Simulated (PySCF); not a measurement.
**Polarisability and C₆ of Ds⁷⁶⁺ (darmstadtium, charge +76)**

[Ar] 3d10 4s2 4p4, high-spin 3P determinant. Calculation: PySCF 2.14, in an uncontracted even-tempered set (17 s from 14 bohr⁻², ratio 2.5; 14 p from 19 bohr⁻², ratio 2.5; 7 d from 33 bohr⁻², ratio 2.5; 4 f from 89 bohr⁻², ratio 2.7; 4 g from 130 bohr⁻², ratio 2.7); scalar relativity by spin-free X2C-1e. Coupled (time-dependent) response in atomic units; α is the mean over directions.

```json
{"method": "UHF", "mean α (bohr³)": "0.003981", "α xx, yy, zz": "0.004150, 0.003642, 0.004150", "C₆ (like pair)": "0.0004004", "S(−4)": "4.805e-06"}
{"method": "PBE0", "mean α (bohr³)": "0.003972", "α xx, yy, zz": "0.004134, 0.003648, 0.004134", "C₆ (like pair)": "0.0003986", "S(−4)": "4.808e-06"}
```

S(−4) is the Cauchy moment in α(ω) = α(0) + S(−4) ω² + …

Spin-orbit coupling is absent.

α(iu) at UHF:

```
u (hartree)  α(iu) (bohr³)
          0       0.003981
       3.00       0.003938
       6.00       0.003816
       12.0       0.003404
       18.0       0.002905
       24.0       0.002436
       30.0       0.002043
       45.0       0.001382
       60.0       0.001017
       90.0      0.0006613
        150      0.0003930
```

A single London oscillator, α(iu) = α/(1 + u²/ω²), gives C₆ = (3/4) ω α². Matching the computed C₆ needs ω = 4 × 0.0004004 / (3 × 0.003981²) = 33.7 hartree.

For an ion, C₆ is the dispersion term alone; charge-induced terms of lower order in 1/R come first.

The components differ because the open shell of this determinant is not spherical; for a pure term their mean is the scalar polarisability.

Spin-orbit coupling is strong in this species (close to jj coupling), so the high-spin LS determinant is a model state, not a physical level.

Time and hardware: of two timed runs behind this, the shorter needed 2.2 min of wall time and the longer 2.4 min, on one thread of Arm Neoverse N1. The hosts were shared with other jobs. Work shared with other runs, such as the integrals, isn't counted.
